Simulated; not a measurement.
`F[C]1=C[BH][AlH]1`, relaxed with RKS PBE-D4/def2-SVP from a rough embedded geometry. The force threshold is 0.03 eV/Å; the program also tests the step.

Total charge 0; spin multiplicity 1.

Start:

```xyz
8

F     1.325   -1.755   -1.095
C     0.609   -0.786   -0.439
C     0.955    0.091    0.528
B    -0.344    0.964    0.706
Al   -1.211   -0.161   -0.667
H     1.923    0.236    1.075
H    -0.736    1.831    1.352
H    -2.522   -0.421   -1.459
```

```csv
step,energy (eV),largest force (eV/Å),largest move (Å)
1,-12093.7808,2.524,0.000
2,-12094.2740,1.168,0.196
3,-12094.4060,0.837,0.133
4,-12094.4376,0.173,0.058
5,-12094.4391,0.071,0.017
6,-12094.4399,0.013,0.009
```

End:

```xyz
8

F     1.420   -1.673   -0.951
C     0.538   -0.782   -0.496
C     0.865    0.129    0.503
B    -0.369    1.014    0.768
Al   -1.344   -0.134   -0.705
H     1.871    0.153    0.974
H    -0.444    1.928    1.562
H    -2.537   -0.635   -1.656
```

It took 12 s on 2 threads of an Arm Neoverse V1 on a shared host, with 0.15 GiB of host memory at the peak.
